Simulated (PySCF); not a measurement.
Someone meant to run SVWN5/6-31G (PySCF) on arsenic trifluoride (AsF3), singlet, at a GFN2-xTB geometry.

PySCF was given this input:
```python
from pyscf import gto, scf, dft

mol = gto.M(
    atom='''
F 
As 1 1.720098
F  2 1.720098 1 92.842653
F  2 1.720098 3 92.842653 1 -92.991118
''',
    basis='6-31g',
    verbose=4,
)

mf = dft.RKS(mol)
mf.xc = 'lda,vwn'
mf.max_cycle = 2
mf.kernel()
```

Output, abridged:

```
number of shells = 26
number of NR pGTOs = 156
number of NR cGTOs = 54
basis = 6-31g
ecp = {}

******** <class 'pyscf.dft.rks.RKS'> ********
method = RKS
initial guess = minao
damping factor = 0
level_shift factor = 0
DIIS = <class 'pyscf.scf.diis.CDIIS'>
diis_start_cycle = 1
diis_space = 8
diis_damp = 0
SCF conv_tol = 1e-09
SCF conv_tol_grad = None
SCF max_cycles = 2
direct_scf = True
direct_scf_tol = 1e-13
XC library pyscf.dft.libxc version 7.1.2
    S. Lehtola, C. Steigemann, M. J. T. Oliveira, and M. A. L. Marques,  SoftwareX 7, 1–5 (2018)
XC functionals = lda,vwn
    P. A. M. Dirac,  Math. Proc. Cambridge Philos. Soc. 26, 376 (1930)
    F. Bloch,  Z. Phys. 57, 545 (1929)
    S. H. Vosko, L. Wilk, and M. Nusair,  Can. J. Phys. 58, 1200 (1980)
radial grids:
    Treutler-Ahlrichs [JCP 102, 346 (1995); DOI:10.1063/1.469408] (M4) radial grids

becke partition: Becke, JCP 88, 2547 (1988); DOI:10.1063/1.454033
pruning grids: <function nwchem_prune>
grids dens level: 3
symmetrized grids: False
atomic radii adjust function: <function treutler_atomic_radii_adjust>
small_rho_cutoff = 0
Set gradient conv threshold to 3.16228e-05
Initial guess from minao.
tot grids = 63216
init E= -2529.52707806316
  HOMO = -0.351072545160559  LUMO = -0.0830866244048481  gap/eV = 7.29227
cycle= 1 E= -2529.67667963596  delta_E= -0.15  |g|= 0.982  |ddm|= 2.18
  HOMO = -0.192647522211413  LUMO = -0.0577397975501285  gap/eV = 3.67103
cycle= 2 E= -2528.77714677674  delta_E=  0.9  |g|= 2.41  |ddm|= 2.84
SCF not converged.
SCF energy = -2528.77714677674
```

Question: Find the mistake and give the fix.

Answer: max_cycle is too small for the SCF. The run doesn't converge: `SCF not converged.`. Mend: leave the default of 50.
```diff
 mf.xc = 'lda,vwn'
-mf.max_cycle = 2
 mf.kernel()
```
The mended run converges to -2529.86546 Eh.
